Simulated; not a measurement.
Starting geometry of a relaxation: Ti(OH)3 (intended: SMILES [OH][Ti]([OH])[OH]), torsions set: O2-Ti1-O4-H5 = 180 deg, O2-Ti1-O6-H7 = 0 deg.

```xyz
7

Ti     0.0591    -0.1361     0.1116
O      1.5210    -0.3501    -0.7425
H      2.2197    -0.0938    -1.3475
O     -0.3185    -0.9200     1.6070
H     -1.0809    -0.9007     2.1927
O     -1.1376     0.9162    -0.5279
H     -1.2630     1.4842    -1.2934
```
Charge 0, spin multiplicity 2.

Problem. Describe the outcome of relaxing it with PBE0/def2-TZVP, unrestricted.

Solution. After 19 energy evaluations the energy has fallen by 11.8 kcal/mol and the intended bonds are there. The end point (C3h): minimum. The set torsions now read -180, 0°.

Final geometry:
Bond lengths (Å): Ti1–O2 1.803, Ti1–O4 1.803, Ti1–O6 1.803, O2–H3 0.954, O4–H5 0.954, O6–H7 0.954; angles (°): O2–Ti1–O4 120.0, O2–Ti1–O6 120.0, O4–Ti1–O6 120.0, Ti1–O2–H3 151.2, Ti1–O4–H5 151.1, Ti1–O6–H7 151.1.

At the end point <S²> = 0.75. The multiplicity was held at 2; other spin states were not compared, and one may lie lower. Bonds are judged by distance (1.2 times the sum of covalent radii, 1.32 for bridging hydrogen, 1.5 where pieces are held stiffly; atoms across a flat four-ring of two O, N, S or halogen bridges, and doubly bridged s-block atoms, are not joined).
